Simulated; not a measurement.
A set of 12 reactions (group exchange), with CCSD(T)/CBS values in kJ/mol:

| reaction | ΔE |
| --- | --- |
| `[SiH3]NP` + `BC#C` → `C#CBP` + `N[SiH3]` | -47.1 |
| `C=C=C(N)F` + SiH₄ → `C=C=C(N)[SiH3]` + H–F | -88.1 |
| `N[SiH2]CBS` + `CCC(O)(F)F` → `N[SiH2]C(O)(F)F` + `CCCBS` | 77.4 |
| `C[SiH](O)O[SiH3]` + `[OH][GeH3]` → `C[SiH](O)[GeH2][OH]` + `O[SiH3]` | 131.4 |
| `C[CH2][Zn][Cl]` + BH₃ → `[BH2][Zn][CH2]C` + HCl | 174.6 |
| `[OH][Al]1[CH2][NH]1` + `CC(C)F` → `[CH2]1[NH][AlH]1` + `CC(C)(O)F` | 156.1 |
| `[NH2][Ga]([Cl])[O][SiH3]` + `C/C=C/S` → `[SiH3]/C=C\S` + `C[O][Ga]([NH2])[Cl]` | 169.9 |
| `N[SiH2][Al]([OH])[Cl]` + `[SiH3]Cl` → `[OH][Al]([Cl])[SiH2]Cl` + `N[SiH3]` | -5.6 |
| `BCB` + `C1[SiH2][Se]1` → `BC1[SiH2][Se]1` + `BC` | -23.9 |
| `[SiH3]CC1[SiH2][SiH2]1` + `CO[SiH2]Cl` → `[SiH3]CO[SiH2]Cl` + `CC1[SiH2][SiH2]1` | 12.3 |
| `[CH3][GeH2][CH2][AlH2]` + CH₄ → `C[CH2][GeH2][CH3]` + `[AlH3]` | 70.0 |
| `NC([SiH3])S[SiH3]` + `F[CH](F)[AlH2]` → `F[CH](F)[AlH][SiH3]` + `NC([SiH3])S` | 52.9 |

Isolated molecules relaxed with PBE0-D4/def2-TZVP; ΔE leaves out vibrations. CCSD(T)/CBS is the MP2 limit (def2-TZVPP, def2-QZVPP) plus CCSD(T) − MP2 in def2-TZVPP, frozen cores. This one scheme is used for every species. Double bonds are as drawn, so ΔE can hold a change between cis and trans. Functionals use def2-TZVPP. B3LYP here is the variant with VWN-RPA as its local correlation; programs differ in this. For Ga, Ge, Se outer-core shells are correlated without core-valence functions, which leaves a few kJ/mol of doubt a bond. Scalar relativity is left out up to krypton. One conformer a species, not always the lowest. Close contacts that the SMILES don't draw, and that count in the energies: Al···F 1.96 Å in `F[CH](F)[AlH2]`; Al···F 1.99 Å in `F[CH](F)[AlH][SiH3]`.

Problem. Give the mean, mean absolute and largest difference (level minus CCSD(T)/CBS, kJ/mol) for: PBE-D4, r2SCAN-D4, B3LYP-D4, ωB97X-V, ωB97M-V, PBE, PBE0, B3LYP, HF/def2-TZVPP, MP2/def2-TZVPP, SCS-MP2/def2-TZVPP, CCSD/def2-TZVPP, HF/def2-QZVPP, MP2/def2-QZVPP. (Best estimate.)

Solution. The calculation gave: 
```json
{"level": "PBE-D4", "mean": "-6.6", "mean absolute": "10.8", "largest": "-22.7"}
{"level": "r2SCAN-D4", "mean": "0.3", "mean absolute": "5.3", "largest": "18.5"}
{"level": "B3LYP-D4", "mean": "-0.3", "mean absolute": "4.0", "largest": "16.5"}
{"level": "ωB97X-V", "mean": "-0.1", "mean absolute": "4.7", "largest": "21.0"}
{"level": "ωB97M-V", "mean": "1.0", "mean absolute": "3.9", "largest": "16.1"}
{"level": "PBE", "mean": "-6.4", "mean absolute": "11.9", "largest": "-23.3"}
{"level": "PBE0", "mean": "-3.1", "mean absolute": "7.2", "largest": "18.0"}
{"level": "B3LYP", "mean": "0.0", "mean absolute": "5.3", "largest": "27.2"}
{"level": "HF/def2-TZVPP", "mean": "9.0", "mean absolute": "13.9", "largest": "30.3"}
{"level": "MP2/def2-TZVPP", "mean": "1.9", "mean absolute": "3.5", "largest": "7.8"}
{"level": "SCS-MP2/def2-TZVPP", "mean": "2.6", "mean absolute": "3.8", "largest": "8.5"}
{"level": "CCSD/def2-TZVPP", "mean": "0.8", "mean absolute": "3.6", "largest": "11.0"}
{"level": "HF/def2-QZVPP", "mean": "9.8", "mean absolute": "14.5", "largest": "32.0"}
{"level": "MP2/def2-QZVPP", "mean": "2.3", "mean absolute": "4.8", "largest": "-11.3"}
```

The largest T1 diagnostic in the set is 0.017, for `C#CBP` (customary mark 0.02).

CCSD(T)/CBS is a level of theory with its own doubt, and the functionals carry their triple-zeta basis error, so these figures describe this set and don't rank the functionals.

Wall-clock times of runs on species here (2 to 15 atoms): PBE-D4/def2-TZVPP single point (47 runs), 0.2 to 12 s each on 2 to 4 threads, plus one NVIDIA H100 GPU for 4 of the runs; B3LYP-D4/def2-TZVPP single point (47 runs), 0.25 to 14 s each on 2 to 4 threads, plus one NVIDIA H100 GPU for 4 of the runs; CCSD(T)/def2-QZVPP single point (10 runs), 0.75 to 49 s each on 2 to 4 threads, plus one NVIDIA H100 GPU for one of the runs; wB97M-V/def2-TZVPP single point (47 runs), 0.55 to 28 s each on 2 to 4 threads, plus one NVIDIA H100 GPU for 4 of the runs; PBE0-D4/def2-TZVP relaxation (47 runs), 0.65 s to 3.7 min each on 2 to 4 threads, plus one NVIDIA H100 GPU for 6 of the runs; PBE0-D4/def2-TZVP vibrational analysis (29 runs), 1.2 s to 3.1 min each on 2 to 4 threads, plus one NVIDIA H100 GPU for one of the runs. They ran on various AMD EPYC, Arm Neoverse and Intel Xeon processors (where recorded). Some hosts and some GPUs were shared, so the times are rough. The program was a development build.
